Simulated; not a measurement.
Species: BaCl2, charge 0, singlet. BaCl2 (SMILES [Cl][Ba][Cl]).
B3LYP-D3(BJ)/def2-TZVP minimum from the program:
```
Ba
Cl 1 2.7413
Cl 1 2.7413 2 127.36
```
Charge 0, spin multiplicity 1.

Total energies in def2-TZVPP, 16 correlated electrons, 14 frozen orbitals. Radicals and triplets start from unrestricted determinants; spin-orbit coupling is neglected. Correlated methods leave the cores frozen (noble-gas shells, and filled d and f shells in the p block). Past Kr the def2 sets carry scalar-relativistic core potentials.

| method | program | energy (Eh) | minus CCSDT(Q) (mEh) |
|---|---|---|---|
| HF | unnamed code | -944.33485 | 452.41 |
| MP2 | unnamed code | -944.73752 | 49.73 |
| CCSD | unnamed code | -944.76931 | 17.95 |
| CCSD(T) | unnamed code | -944.78579 | 1.47 |
| CCSDT(Q) | unnamed code | -944.78726 | 0.00 |

Rough core times of the program's runs on a shared machine: CCSD(T) under 20 s, CCSDT(Q) 6 min.
